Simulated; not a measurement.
The niobium ion Nb3+, configuration [Ar] 3d10 4s1.75 4p6 4d2.25 (fractional occupations, a model configuration). Calculated with a radial shooting solver on a logarithmic mesh with Libxc functionals: scalar-relativistic Kohn-Sham, PBE, spin-unpolarised, spherical densities, finite nucleus; Fermi nuclear charge, rms radius 4.324 fm.

Local quantities along the radius. ELF = 1/(1 + alpha^2) is the electron localisation function; alpha = (tau - tau_W)/tau_unif compares the Pauli kinetic energy density with that of the uniform gas; -r V(r) is the screened charge that the Kohn-Sham potential presents (atomic units); 4 pi r^2 rho is in e/bohr; r v_xc is r times the local exchange-correlation potential (hartree bohr). tau is taken from the large components.

r (bohr),ELF,alpha,-r V(r),4 pi r^2 rho,r v_xc
0.001221,1.000,0.02134,40.82,1.096,-0.09121
0.001628,1.000,0.02127,40.74,1.837,-0.1026
0.002172,1.000,0.02176,40.63,3.044,-0.1190
0.002897,0.999,0.02296,40.50,4.969,-0.1411
0.003833,0.999,0.02505,40.32,7.850,-0.1690
0.005112,0.999,0.02865,40.08,12.25,-0.2050
0.006818,0.999,0.03463,39.76,18.45,-0.2489
0.009094,0.998,0.04493,39.34,26.53,-0.3004
0.01213,0.996,0.06381,38.78,35.90,-0.3577
0.01618,0.990,0.1016,38.07,44.88,-0.4165
0.0214,0.968,0.1825,37.20,50.66,-0.4687
0.02855,0.872,0.3836,36.07,51.23,-0.5087
0.03808,0.579,0.8530,34.68,46.99,-0.5314
0.05079,0.321,1.455,32.98,43.61,-0.5461
0.06774,0.389,1.254,30.99,48.24,-0.6231
0.09034,0.666,0.7083,28.70,59.34,-0.7764
0.1195,0.773,0.5414,26.13,63.21,-0.8767
0.1594,0.587,0.8384,23.19,51.65,-0.8789
0.2126,0.282,1.596,20.00,39.46,-0.8329
0.2836,0.492,1.016,16.82,43.39,-1.011
0.3783,0.763,0.5568,13.70,47.34,-1.186
0.5045,0.704,0.6478,10.92,32.54,-1.136
0.6729,0.264,1.668,8.597,14.88,-0.9186
0.8903,0.316,1.470,6.861,10.21,-0.9165
1.188,0.756,0.5675,5.533,9.580,-1.072
1.584,0.670,0.7018,4.510,5.629,-0.9795
2.112,0.258,1.695,3.864,1.890,-0.7270
2.818,0.036,5.171,3.557,0.4038,-0.5328
3.758,0.003,17.17,3.393,0.05426,-0.3904
4.972,0.000,83.85,3.197,0.003624,-0.1967

On this mesh the ELF has minima near r = 0.059, 0.21, 0.77 bohr, which separate the shells, and maxima near 0.12 (0.77), 0.44 (0.78), 1.4 (0.76).

Time and hardware: the run behind this took 0.13 s on one thread (processor not recorded).
